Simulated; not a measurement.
A set of 12 reactions (ligand exchange), with CCSD(T)/CBS values in kJ/mol:

```json
{"reaction": "`BBC(=N)O` + NH₃ → `BBN` + `N=CO`", "ΔE": "-137.1"}
{"reaction": "`O[Si]O[SiH3]` + HCl → `O[Si]Cl` + `O[SiH3]`", "ΔE": "18.5"}
{"reaction": "`[SiH3][SiH2]I` + `NC(N)(F)F` → `NC(F)(F)N[SiH3]` + `[SiH3]I`", "ΔE": "-38.0"}
{"reaction": "`C[O][Al]([OH])[Cl]` + NH₃ → `C[O][Al]([NH2])[Cl]` + H₂O", "ΔE": "39.4"}
{"reaction": "`C#[C][Zr]([F])([Cl])[Cl]` + HCl → `[F][Zr]([Cl])([Cl])[Cl]` + `C#C`", "ΔE": "-131.5"}
{"reaction": "`[OH][GaH][SiH2]F` + `C[SiH2]O` → `C[SiH2]O[SiH2]F` + `[OH][GaH2]`", "ΔE": "-127.5"}
{"reaction": "`CC[SiH2]I` + CH₃SH → `CS[SiH2]I` + `CC`", "ΔE": "-66.6"}
{"reaction": "`C[BH][InH2]` + H₂Se → `[SeH][InH2]` + `BC`", "ΔE": "-136.8"}
{"reaction": "`B[Si](O)(F)[SiH3]` + HCl → `B[Si](O)(F)Cl` + SiH₄", "ΔE": "-128.0"}
{"reaction": "`OC(F)[SeH]` + H₂Se → `[SeH][SeH]` + `OCF`", "ΔE": "-43.3"}
{"reaction": "`O=C[Si](F)(F)[SiH3]` + NH₃ → `N[Si](F)(F)[SiH3]` + `C=O`", "ΔE": "-93.0"}
{"reaction": "`[NH2][Ga]([SH])[SiH2]F` + H–F → `[NH2][Ga]([F])[SH]` + `F[SiH3]`", "ΔE": "-68.9"}
```

Gas-phase electronic energies from the program, PBE0-D4/def2-TZVP geometries. CCSD(T)/CBS adds triple-zeta CCSD(T) − MP2 to the extrapolated MP2 energy (def2 sets, frozen cores). This one scheme is used for every species. DFT in def2-TZVPP. B3LYP here is the variant with VWN-RPA as its local correlation; programs differ in this. def2 core potentials past Kr. For Ga, I, In, Se, Zr outer-core shells are correlated without core-valence functions, which leaves a few kJ/mol of doubt a bond. Scalar relativity is left out up to krypton. One conformer a species, not always the lowest.

**Question.** Give the mean, mean absolute and largest difference (level minus CCSD(T)/CBS, kJ/mol) for: PBE-D4, PBE0-D4, B2PLYP, r2SCAN, PBE0, B3LYP, HF/def2-TZVPP, MP2/def2-TZVPP, SCS-MP2/def2-TZVPP, HF/def2-QZVPP, MP2/def2-QZVPP, SCS-MP2/def2-QZVPP, HF/CBS(def2), MP2/CBS(def2). (Estimate.)

**Answer.** Computed: 
```json
{"level": "PBE-D4", "mean": "6.9", "mean absolute": "9.6", "largest": "25.5"}
{"level": "PBE0-D4", "mean": "3.0", "mean absolute": "5.6", "largest": "14.2"}
{"level": "B2PLYP", "mean": "-2.6", "mean absolute": "3.5", "largest": "-14.4"}
{"level": "r2SCAN", "mean": "0.0", "mean absolute": "3.3", "largest": "-7.5"}
{"level": "PBE0", "mean": "2.3", "mean absolute": "5.5", "largest": "16.1"}
{"level": "B3LYP", "mean": "-1.5", "mean absolute": "3.6", "largest": "-12.3"}
{"level": "HF/def2-TZVPP", "mean": "-11.6", "mean absolute": "14.0", "largest": "-37.2"}
{"level": "MP2/def2-TZVPP", "mean": "-2.9", "mean absolute": "5.0", "largest": "-11.0"}
{"level": "SCS-MP2/def2-TZVPP", "mean": "-3.4", "mean absolute": "6.1", "largest": "-18.3"}
{"level": "HF/def2-QZVPP", "mean": "-12.2", "mean absolute": "15.0", "largest": "-39.3"}
{"level": "MP2/def2-QZVPP", "mean": "-3.9", "mean absolute": "4.2", "largest": "-10.2"}
{"level": "SCS-MP2/def2-QZVPP", "mean": "-4.4", "mean absolute": "5.5", "largest": "-15.6"}
{"level": "HF/CBS(def2)", "mean": "-12.3", "mean absolute": "15.1", "largest": "-39.6"}
{"level": "MP2/CBS(def2)", "mean": "-4.3", "mean absolute": "4.3", "largest": "-10.5"}
```

The largest T1 diagnostic in the set is 0.016, for `C#[C][Zr]([F])([Cl])[Cl]` (customary mark 0.02).

CCSD(T)/CBS is a level of theory with its own doubt, and the functionals carry their triple-zeta basis error, so these figures describe this set and don't rank the functionals.

Wall times of runs on species here (2 to 12 atoms): PBE-D4/def2-TZVPP single point (43 runs), 0.2 to 9 s each on 2 to 4 threads; PBE0-D4/def2-TZVPP single point (43 runs), 0.15 to 12 s each on 2 to 4 threads; CCSD(T)/def2-QZVPP single point (19 runs), 0.75 s to 9.2 min each on 2 to 4 threads, plus one NVIDIA H100 GPU for 6 of the runs; MP2/def2-QZVPP single point (24 runs), 4.3 to 69 s each on 2 to 4 threads; PBE0-D4/def2-TZVP relaxation (43 runs), 0.65 s to 4 min each on 2 to 4 threads; PBE0-D4/def2-TZVP vibrational analysis (38 runs), 0.8 s to 5.5 min each on 2 to 4 threads. They ran on various AMD EPYC, Arm Neoverse and Intel Xeon processors (where recorded). Some hosts and some GPUs were shared, and the program was a development build.
